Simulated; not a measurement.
`C[N](C)[ZnH]` and `C[N](C)[GaH2]` differ in one atom or group.

PBE0-D4/def2-TZVP geometries, multiplicity 1.

Scalar relativity is left out up to krypton.

```json
{"property": "ideal-gas entropy at 298 K and 1 bar (rigid rotor, harmonic PBE0-D4/def2-TZVP) / J/(mol·K)", "`C[N](C)[ZnH]`": "324"}
{"property": "HOMO energy (ωB97M-V/def2-TZVPP) / eV", "`C[N](C)[ZnH]`": "-7.99"}
{"property": "LUMO energy (PBE0/def2-TZVPP) / eV", "`C[N](C)[ZnH]`": "-0.35"}
{"property": "size of the dipole moment (PBE/def2-TZVPP) / D", "`C[N](C)[ZnH]`": "0.36"}
{"property": "HOMO–LUMO gap (PBE0/def2-TZVPP) / eV", "`C[N](C)[ZnH]`": "5.35"}
{"property": "LUMO energy (PBE/def2-TZVPP) / eV", "`C[N](C)[ZnH]`": "-1.09"}
```

Problem. Give the same properties after the change, and the shifts. (Estimate.)

Solution. Computed: 
```
                                                                                  property  `C[N](C)[GaH2]`  shift
ideal-gas entropy at 298 K and 1 bar (rigid rotor, harmonic PBE0-D4/def2-TZVP) / J/(mol·K)              324      0
                                                     HOMO energy (ωB97M-V/def2-TZVPP) / eV            -8.60  -0.61
                                                        LUMO energy (PBE0/def2-TZVPP) / eV            -0.83  -0.48
                                            size of the dipole moment (PBE/def2-TZVPP) / D             1.00   0.64
                                                      HOMO–LUMO gap (PBE0/def2-TZVPP) / eV             5.51   0.16
                                                         LUMO energy (PBE/def2-TZVPP) / eV            -1.58  -0.49
```

With PBE0 the HOMO falls by 0.64 eV and the LUMO falls by 0.48 eV, so the gap widens by about 0.16 eV. PBE moves the HOMO by -0.67 eV and ωB97M-V by -0.61 eV. The zero-point energy changes by 21.3 kJ/mol with +3 modes. Dipoles are sizes alone; their direction can turn.

Positive LUMOs are unbound, so they and the gaps depend on the basis.

Wall times of runs on species here (11 to 12 atoms): PBE0-D4/def2-TZVPP single point (2 runs), 2.6 to 3.2 s each; B97M-V/def2-TZVPP single point (2 runs), 8 to 11 s each; wB97M-V/def2-TZVPP single point (2 runs), 10 to 13 s each; PBE0-D4/def2-TZVP relaxation (2 runs), 17 to 25 s each; PBE0-D4/def2-TZVP vibrational analysis (2 runs), 2 to 2.8 min each. They ran on 4 threads of Arm Neoverse V1 or Arm Neoverse V2. The hosts were shared with other jobs. The program was a development build.
